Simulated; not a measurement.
C39H42⁺, a nanocrystal cut from hexagonal diamond. Charge 1, multiplicity 2. Geometry PBE-D4/def2-SVP, that of the neutral singlet; atoms count from 1.

Cartesian coordinates in Å:
```
C 0.803 -2.972 -1.269
C -0.343 -2.921 -0.246
C 1.774 -2.806 1.159
C 0.239 -2.823 1.209
C -1.819 -1.779 -1.997
C -1.257 -1.706 -0.547
C -2.407 -1.636 0.490
C -0.276 -1.540 1.913
C -1.827 -1.536 1.946
C 0.312 -1.420 3.353
C -3.298 -0.419 0.194
C -2.329 -0.251 2.622
C 1.641 -1.692 -1.125
C 2.223 -1.591 0.331
C 0.178 -0.520 -2.899
C -1.362 -0.573 -2.821
C 0.766 -0.454 -1.440
C -0.399 -0.411 -0.403
C 1.746 -0.286 1.021
C 0.187 -0.311 1.068
C 2.305 -0.182 2.473
C 1.156 -0.143 3.492
C -1.850 0.742 -2.176
C -1.297 0.830 -0.705
C -2.447 0.852 0.332
C -0.313 0.996 1.755
C -1.864 0.953 1.789
C 0.276 1.081 3.196
C 0.613 0.683 -3.746
C 1.597 0.834 -1.268
C 2.174 0.938 0.179
C 0.134 1.968 -3.061
C -1.399 1.935 -3.029
C 0.717 2.070 -1.604
C -0.423 2.091 -0.547
C 1.693 2.256 0.809
C 0.159 2.193 0.897
C 1.561 3.345 -1.461
C 2.141 3.457 -0.032
H 1.428 -3.874 -1.121
H 0.409 -3.069 -2.297
H -0.964 -3.839 -0.337
H 2.167 -3.747 0.727
H 2.201 -2.765 2.178
H -0.105 -3.695 1.807
H -1.495 -2.713 -2.498
H -2.927 -1.822 -1.987
H -3.005 -2.568 0.391
H -2.153 -2.420 2.537
H 0.933 -2.305 3.598
H -0.500 -1.413 4.109
H -3.735 -0.489 -0.819
H -4.170 -0.389 0.875
H -3.431 -0.261 2.724
H -1.952 -0.179 3.659
H 2.477 -1.708 -1.858
H 3.333 -1.561 0.286
H 0.538 -1.445 -3.395
H -1.775 -0.646 -3.851
H 2.977 -1.035 2.697
H 2.932 0.725 2.586
H 1.567 -0.073 4.521
H -2.959 0.731 -2.148
H -3.073 1.746 0.120
H -2.216 1.894 2.264
H -0.535 1.151 3.950
H 0.874 2.006 3.320
H 0.165 0.605 -4.760
H 1.712 0.688 -3.894
H 2.446 0.801 -1.981
H 3.286 0.945 0.136
H 0.475 2.850 -3.643
H -1.797 1.827 -4.061
H -1.816 2.884 -2.636
H -1.058 2.982 -0.732
H 2.125 2.369 1.822
H -0.211 3.123 1.383
H 2.369 3.323 -2.224
H 0.924 4.222 -1.708
H 3.250 3.494 -0.054
H 1.806 4.394 0.461
```

Single mean-field runs in def2-SVP are fitted with def2-universal-jkfit.

(1) Estimate the Mulliken populations of the heavy atoms from the PBE0/def2-SVP orbitals of the program.

(2) Where does the spin sit?

(3) And the Mayer bond orders between bonded heavy atoms (over 0.3, the first 40 of 57)?

Answers

(1) 
| atom | charge (e) | spin (α − β) |
| --- | --- | --- |
| C1 | 0.17 | 0.01 |
| C2 | -0.05 | 0.03 |
| C3 | 0.17 | 0.01 |
| C4 | -0.05 | 0.02 |
| C5 | 0.21 | 0.00 |
| C6 | -0.26 | 0.02 |
| C7 | -0.05 | 0.03 |
| C8 | -0.24 | 0.02 |
| C9 | -0.05 | 0.02 |
| C10 | 0.14 | 0.00 |
| C11 | 0.17 | 0.01 |
| C12 | 0.17 | 0.01 |
| C13 | -0.05 | 0.03 |
| C14 | -0.06 | 0.02 |
| C15 | -0.11 | 0.00 |
| C16 | -0.07 | 0.02 |
| C17 | -0.18 | 0.06 |
| C18 | -0.12 | 0.06 |
| C19 | -0.22 | 0.06 |
| C20 | -0.14 | 0.05 |
| C21 | 0.14 | 0.00 |
| C22 | -0.18 | 0.01 |
| C23 | -0.11 | 0.00 |
| C24 | -0.18 | 0.06 |
| C25 | -0.05 | 0.03 |
| C26 | -0.22 | 0.06 |
| C27 | -0.06 | 0.02 |
| C28 | 0.14 | 0.00 |
| C29 | 0.18 | 0.01 |
| C30 | 0.08 | 0.01 |
| C31 | 0.04 | 0.00 |
| C32 | -0.14 | 0.01 |
| C33 | 0.18 | 0.01 |
| C34 | -0.33 | 0.03 |
| C35 | 0.08 | 0.01 |
| C36 | -0.07 | 0.03 |
| C37 | 0.04 | 0.00 |
| C38 | 0.09 | 0.00 |
| C39 | 0.09 | 0.00 |
Mulliken values and Mayer orders depend strongly on the basis.

(2) Summed by element: C 0.74, H 0.26, of 1 unpaired in all. Largest on single atoms: C24 0.06, C17 0.06, C18 0.06.

(3) C1–C2 1.08 (1.54 Å); C1–C13 1.09 (1.54 Å); C2–C4 0.97 (1.57 Å); C2–C6 0.97 (1.55 Å); C3–C4 1.08 (1.54 Å); C3–C14 1.09 (1.54 Å); C4–C8 0.98 (1.55 Å); C5–C6 1.00 (1.56 Å); C5–C16 1.08 (1.53 Å); C6–C7 0.97 (1.55 Å); C6–C18 0.97 (1.56 Å); C7–C9 0.97 (1.57 Å); C7–C11 1.08 (1.54 Å); C8–C9 0.98 (1.55 Å); C8–C10 1.00 (1.56 Å); C8–C20 0.97 (1.56 Å); C9–C12 1.08 (1.54 Å); C10–C22 1.06 (1.54 Å); C11–C25 1.09 (1.54 Å); C12–C27 1.09 (1.54 Å); C13–C14 0.97 (1.57 Å); C13–C17 0.96 (1.55 Å); C14–C19 0.97 (1.55 Å); C15–C16 1.01 (1.54 Å); C15–C17 0.91 (1.57 Å); C15–C29 1.09 (1.53 Å); C16–C23 1.01 (1.54 Å); C17–C18 0.92 (1.56 Å); C17–C30 1.04 (1.54 Å); C18–C20 0.84 (1.59 Å); C18–C24 0.92 (1.56 Å); C19–C20 0.91 (1.56 Å); C19–C21 1.00 (1.56 Å); C19–C31 1.00 (1.55 Å); C20–C26 0.91 (1.56 Å); C21–C22 1.06 (1.54 Å); C22–C28 1.06 (1.54 Å); C23–C24 0.91 (1.57 Å); C23–C33 1.09 (1.53 Å); C24–C25 0.96 (1.55 Å).
